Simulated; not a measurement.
cerium atom (Ce), triplet (core potentials on Ce).

Input for the program:
Input:
```yaml
crystal:
  periodic: [false, false, false]
  atoms:
    - {symbol: Ce, position_ang: [0.00000000, 0.00000000, 0.00000000]}
basis:
  gaussian:
    orbitals: def2-SVP
hamiltonian:
  xc: pbe0
magnetization: {spin_polarized: true, initial_magnetization: 2}
```

Task: What is the computed total energy (PBE0/def2-SVP run with an electronic-structure code)?

Result: -474.892224 Ha

Task: Predict the number of basis functions from PBE0/def2-SVP.

Result: 78

Task: Estimate the <S^2> that PBE0/def2-SVP returns for this input.

Result: 2.031
